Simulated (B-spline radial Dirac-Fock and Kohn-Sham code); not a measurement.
## Pa⁶⁺: non-radiative channels of the L3 vacancy

System: protactinium as Pa⁶⁺ in the configuration [Xe] 4f14 5d10 6s2 6p5.

Input of the calculation (task.json; shells as n, l, electrons):

```json
{"items": [{
  "Z": 91,
  "q": 6,
  "cfg": [[1, 0, 2], [2, 0, 2], [2, 1, 6], [3, 0, 2], [3, 1, 6], [3, 2, 10], [4, 0, 2], [4, 1, 6], [4, 2, 10], [4, 3, 14], [5, 0, 2], [5, 1, 6], [5, 2, 10], [6, 0, 2], [6, 1, 5]],
  "A": 231,
  "rrms": 5.6995,
  "do": ["binding", "quiet", "decay"],
  "holes": ["K", "L1", "L2", "L3", "M1", "M2", "M3", "M4", "M5", "N1", "N2", "N3", "N4", "N5", "N6", "N7"]
}]}
```

Command: `python xray_run.py task.json out`

The computed values come from a radial finite-basis atomic code: independent-particle radiative and Coulomb Auger rates from relativistic LDA hole-state orbitals, with Dirac-Fock energies. Kinetic energies are configuration averages from the vacuum level; the two-hole energies are estimated from single-hole states.

```
transition  kinetic energy (eV)  width (meV)  share (%)
   L3-M1M3               7015.7          138        3.0
   L3-M2M3               7364.2          237        5.2
   L3-M2M5               8092.3         92.7        2.0
   L3-M3M3               8198.2          268        5.9
   L3-M3M4               8762.0          304        6.7
   L3-M3M5               8935.8          391        8.6
   L3-M4M5               9488.8          829       18.3
   L3-M5M5               9659.7          519       11.4
   L3-M3N2              11184.0         56.7        1.2
   L3-M3N3              11406.9          111        2.4
   L3-M3N4              11665.2         68.4        1.5
   L3-M3N5              11706.7         86.0        1.9
   L3-M5N3              12142.8         69.0        1.5
   L3-M4N5              12275.6          131        2.9
   L3-M5N4              12401.7          160        3.5
   L3-M5N5              12444.2          189        4.2
```

The listed channels hold 80 % of the non-radiative rate. Summed by principal shells, of 4.54 eV in all: LMM 63.7 %, LMN 27.1 %, LMO 5.0 %, LNN 2.7 %, LNO 1.0 %, LMP 0.4 %.
